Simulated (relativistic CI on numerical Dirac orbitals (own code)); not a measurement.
**Forbidden transitions in Lr93+**

Method of calculation: Dirac-Coulomb-Breit CI, separate exchange-only KLI orbitals for each configuration, a model potential for QED, unscaled Slater integrals (own radial code, finite nucleus).

CI space (outside the closed core 1s2): 2s²2p⁶, 2s²2p⁵3s, 2s²2p⁵3p, 2s²2p⁵3d, 2s2p⁶3s, 2s2p⁶3p, 2s²2p⁵4s, 2s2p⁶3d, 2s²2p⁵4p, 2s²2p⁵4d, 2s²2p⁵4f, 2s²2p⁴3s², 2s²2p⁴3s3p, 2s²2p⁴3s3d, 2s²2p⁴3p², 2s²2p⁴3p3d. Levels of other configurations are missing.

| λ vac (Å) | Lower | Upper | Type | A (s⁻¹) | E lower (eV) | E upper (eV) |
| --- | --- | --- | --- | --- | --- | --- |
| 0.3913 | 2s²2p⁶ ¹S0 [1] | 2s²2p⁵4f ³F2 [73] | E2 | 3.52e+13 | 0.0 | 31686.8 |
| 0.3952 | 2s²2p⁶ ¹S0 [1] | 2s²2p⁵4p ³D2 [66] | E2 | 4.98e+12 | 0.0 | 31369.8 |
| 0.4673 | 2s²2p⁶ ¹S0 [1] | 2s2p⁶3d ¹D2 [61] | E2 | 1.22e+14 | 0.0 | 26530.6 |
| 0.4746 | 2s²2p⁶ ¹S0 [1] | 2s2p⁶3d ³D2 [59] | E2 | 7.17e+13 | 0.0 | 26121.4 |
| 0.4828 | 2s²2p⁶ ¹S0 [1] | 2s²2p⁵3d ³P°2 [54] | M2 | 9.07e+11 | 0.0 | 25679.0 |
| 0.4954 | 2s²2p⁶ ¹S0 [1] | 2s²2p⁵3p ³P1 [51] | M1 | 1.46e+12 | 0.0 | 25029.5 |
| 0.4954 | 2s²2p⁶ ¹S0 [1] | 2s²2p⁵3p ³D2 [50] | E2 | 8.52e+12 | 0.0 | 25027.3 |
| 0.5000 | 2s²2p⁶ ¹S0 [1] | 2s²2p⁵4f ¹D2 [47] | E2 | 6.61e+13 | 0.0 | 24796.2 |
| 0.5078 | 2s²2p⁶ ¹S0 [1] | 2s²2p⁵4p ³P2 [32] | E2 | 3.29e+12 | 0.0 | 24413.7 |
| 0.6623 | 2s²2p⁶ ¹S0 [1] | 2s²2p⁵3d ¹D°2 [15] | M2 | 2.04e+12 | 0.0 | 18719.4 |
| 0.6855 | 2s²2p⁶ ¹S0 [1] | 2s²2p⁵3p ³P2 [8] | E2 | 7.45e+12 | 0.0 | 18086.7 |
| 0.7634 | 2s²2p⁵3p ³D2 [4] | 2s²2p⁴3p² ³P2 [84] | M1 | 9.03e+11 | 16104.2 | 32344.4 |
| 0.7634 | 2s²2p⁵3p ³D2 [4] | 2s²2p⁴3p² ³P2 [84] | E2 | 1.18e+13 | 16104.2 | 32344.4 |
| 0.7635 | 2s²2p⁵3p ³P1 [5] | 2s²2p⁴3p² ³P2 [84] | M1 | 9.03e+11 | 16105.4 | 32344.4 |
| 0.7635 | 2s²2p⁵3p ³P1 [5] | 2s²2p⁴3p² ³P2 [84] | E2 | 5.03e+12 | 16105.4 | 32344.4 |
| 0.7640 | 2s²2p⁵3s ³P°2 [2] | 2s²2p⁴3s3p ³D°3 [79] | E2 | 1.01e+13 | 15845.0 | 32072.5 |
| 0.7698 | 2s²2p⁶ ¹S0 [1] | 2s²2p⁵3p ³P1 [5] | M1 | 1.20e+12 | 0.0 | 16105.4 |
| 0.7699 | 2s²2p⁶ ¹S0 [1] | 2s²2p⁵3p ³D2 [4] | E2 | 6.62e+12 | 0.0 | 16104.2 |
| 1.7627 | 2s²2p⁵3p ³P1 [5] | 2s²2p⁵3p ³P0 [21] | M1 | 2.72e+12 | 16105.4 | 23139.1 |
| 1.7773 | 2s²2p⁵3d ³F°4 [14] | 2s²2p⁵3d ³F°3 [55] | M1 | 1.74e+12 | 18706.0 | 25682.1 |
| 1.7806 | 2s²2p⁵3p ³D3 [6] | 2s²2p⁵3p ³D2 [50] | M1 | 1.89e+12 | 18064.3 | 25027.3 |
| 1.7807 | 2s²2p⁵3d ¹D°2 [15] | 2s²2p⁵3d ³F°3 [55] | M1 | 2.14e+11 | 18719.4 | 25682.1 |
| 1.7810 | 2s²2p⁵3d ³F°3 [11] | 2s²2p⁵3d ³F°2 [52] | M1 | 1.89e+12 | 18316.3 | 25277.6 |
| 1.7815 | 2s²2p⁵3d ¹D°2 [15] | 2s²2p⁵3d ³P°2 [54] | M1 | 1.04e+12 | 18719.4 | 25679.0 |
| 1.7844 | 2s²2p⁵3d ³D°3 [16] | 2s²2p⁵3d ³F°3 [55] | M1 | 7.48e+11 | 18733.9 | 25682.1 |
| 1.7852 | 2s²2p⁵3d ³D°3 [16] | 2s²2p⁵3d ³P°2 [54] | M1 | 8.32e+11 | 18733.9 | 25679.0 |
| 1.7861 | 2s²2p⁵3s ¹P°1 [3] | 2s²2p⁵3s ³P°0 [18] | M1 | 2.69e+12 | 15859.5 | 22801.2 |
| 1.7867 | 2s²2p⁵3p ³D2 [4] | 2s²2p⁵3p ³D1 [20] | M1 | 2.23e+12 | 16104.2 | 23043.6 |
| 1.7870 | 2s²2p⁵3p ³P1 [5] | 2s²2p⁵3p ³D1 [20] | M1 | 4.46e+11 | 16105.4 | 23043.6 |
| 1.7954 | 2s²2p⁵3d ¹P°1 [17] | 2s²2p⁵3d ³P°2 [54] | M1 | 7.93e+11 | 18773.5 | 25679.0 |

Terms are leading LS components. Brackets give the number of a level in order of energy, since labels repeat. The list gives strong lines, with weight on those to low levels, among the lowest 84 of 387 levels, so that lines to higher ones, which can be the strongest, are missing. Levels whose partners in the same complex of configurations lie outside the list can be far off, and so can their lines. Rates are taken at the computed energies, electric ones in the length gauge.

At this charge energies of transitions that change n are usually good to better than 1 %, and those within a shell (Δn = 0) to a few per cent.

LS names give the leading component of a level, which can be under half, so a name can repeat, a term be missing and a line seem to break the LS rules.

The calculation behind this took 1.3 s of wall time on one thread (processor not recorded).
